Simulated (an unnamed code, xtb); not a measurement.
CHCuFGaO: which of two structures lies lower

We compare a, a singlet given by its coordinates, with b, a singlet given by its coordinates. Both are isolated molecules in the gas phase, relaxed with r2SCAN-D4/def2-SVP.

a (Å):

```xyz
6

C     0.6486   -3.9468    0.7132
Cu    1.6444   -2.4388    0.1203
F     2.2223   -0.7448   -0.6082
Ga    0.3046   -0.6099   -0.8972
O    -0.5523   -4.0773    0.6328
H     1.2437   -4.7980    1.1847
```

Close contacts (Å): C1–Cu2 1.90, C1–O5 1.21, Cu2–F3 1.93, Cu2–Ga4 2.48, F3–Ga4 1.94, C1–H6 1.14.

b (Å):

```yaml
atoms:
  - { symbol: C, position_ang: [-0.9976, -2.0046, 0.3721] }
  - { symbol: Cu, position_ang: [-0.0819, -0.5216, -0.0094] }
  - { symbol: F, position_ang: [0.6410, 0.2839, -1.6506] }
  - { symbol: Ga, position_ang: [1.3346, 1.7744, -0.6042] }
  - { symbol: O, position_ang: [-1.5813, -2.9107, 0.7557] }
  - { symbol: H, position_ang: [0.4958, 0.7167, 0.8544] }
```

Close contacts (Å): C1–Cu2 1.78, C1–O5 1.14, Cu2–F3 1.97, Cu2–Ga4 2.76, F3–Ga4 1.95, Cu2–H6 1.62, Ga4–H6 1.99.

Question: Estimate E(b) − E(a) at the level CCSD(T)/def2-SVP + ΔMP2/def2-TZVPP.

Answer: Calculated at CCSD(T)/def2-SVP + ΔMP2/def2-TZVPP: E(b) − E(a) = −21.4 kcal/mol, so structure b lies lower.

Level by level:

```json
{"level": "r2SCAN-D4/def2-SVP", "geometry": "r2SCAN-D4/def2-SVP", "E(b) − E(a) (kcal/mol)": "−18.2", "departure from the last row (kcal/mol)": "+3.2", "job, with rough time for the two": "optimisation, 2.9 min"}
{"level": "HF/def2-SVP", "geometry": "r2SCAN-D4/def2-SVP", "E(b) − E(a) (kcal/mol)": "−19.1", "departure from the last row (kcal/mol)": "+2.3", "job, with rough time for the two": "part of the CCSD(T) run"}
{"level": "MP2/def2-SVP", "geometry": "r2SCAN-D4/def2-SVP", "E(b) − E(a) (kcal/mol)": "−27.1", "departure from the last row (kcal/mol)": "−5.7", "job, with rough time for the two": "part of the CCSD(T) run"}
{"level": "CCSD(T)/def2-SVP", "geometry": "r2SCAN-D4/def2-SVP", "E(b) − E(a) (kcal/mol)": "−23.7", "departure from the last row (kcal/mol)": "−2.3", "job, with rough time for the two": "single point"}
{"level": "CCSD(T)/def2-SVP + ΔMP2/def2-TZVPP", "geometry": "r2SCAN-D4/def2-SVP", "E(b) − E(a) (kcal/mol)": "−21.4", "departure from the last row (kcal/mol)": "", "job, with rough time for the two": "single point, 71 s"}
```

None of the levels shown reverses the order. The largest departure from CCSD(T)/def2-SVP + ΔMP2/def2-TZVPP is that of MP2/def2-SVP, 5.7 kcal/mol. Levels run at GFN2-xTB geometries aren't shown. The last row adds to CCSD(T) the change of the MP2 difference between the two basis sets, here +2.3 kcal/mol.

With harmonic frequencies from r2SCAN-D4/def2-SVP (ideal gas, rigid rotor, one conformer each, 298.15 K, 1 atm): on the last row, ΔE + ΔZPE = −23.3 kcal/mol. A mode under 50 cm⁻¹ makes harmonic enthalpies and free energies unreliable, so none is given.

The T1 diagnostic of structures a and b is large, so the coupled-cluster value is less sure. The correlated steps freeze 17 core orbitals; the filled d shell of Ga is correlated; the last core shell of Cu is correlated, in a basis made for valence electrons. Codes used: unnamed code; the last row on 2 threads of Arm Neoverse V1 on a shared host.

Run times: 14 timed runs behind this (inputs of 6 atoms), on 2 threads of Arm Neoverse V1. The machines were shared, so the times are rough. The unnamed code was a development build.
